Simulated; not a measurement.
Computed with an electronic-structure code on PBE0-D4/def2-TZVP structures; ΔE is electronic, products minus reactants. CCSD(T)/CBS is the MP2 limit (def2-TZVPP, def2-QZVPP) plus CCSD(T) − MP2 in def2-TZVPP, frozen cores. Functionals use def2-TZVPP. B3LYP here is the variant with VWN-RPA as its local correlation; programs differ in this. Each species was taken in one conformer, which may not be the lowest. Close contacts that the SMILES don't draw, and that count in the energies: H···Si 1.63 Å in `O[SiH]1[SiH2]C1(F)F`.

`O[SiH]1[SiH2]C1(F)F` → `O=C([SiH3])[SiH](F)F`  (isomerisation)

CCSD(T)/CBS gives -365.0 kJ/mol.

(1) Another level gave -326.6 kJ/mol. Which?
A. SCS-MP2/def2-TZVPP
B. PBE0/def2-TZVPP
C. HF/def2-TZVPP
D. B3LYP/def2-TZVPP

Largest T1 diagnostic among the species: 0.015.

## Answers

(1) B. PBE0 -326.6, HF/def2-TZVPP -424.8, SCS-MP2/def2-TZVPP -390.6, B3LYP -362.8 kJ/mol.

From PBE to PBE0 (25 % exact exchange), in def2-TZVPP and without D4, ΔE moves by −11.6 kJ/mol. In def2-TZVPP, CCSD(T) changes the Hartree–Fock value by +58.3 kJ/mol (the triples alone add +6.7 kJ/mol) and MP2 changes it by +45.7 kJ/mol. The D4 term adds +4.0 kJ/mol with B3LYP and +1.8 kJ/mol with PBE0; it sums over pairs of atoms, weighted by their polarisabilities, and B3LYP, whose exchange is more repulsive, gets the larger term.

CCSD(T)/CBS has its own doubt, a few kJ/mol and more with outer-core shells, so smaller differences from it don't rank the levels.

Wall times of runs on species here (10 atoms): PBE0-D4/def2-TZVPP single point (2 runs), 2 to 4.7 s each; MP2/def2-QZVPP single point (2 runs), 14 to 41 s each; PBE0-D4/def2-TZVP relaxation (2 runs), 28 to 93 s each; CCSD(T)/def2-TZVPP single point (2 runs), 1.7 to 5.2 min each. They ran on 4 threads of AMD EPYC 9R45 or Arm Neoverse V1. The hosts were shared, and the program was a development build.
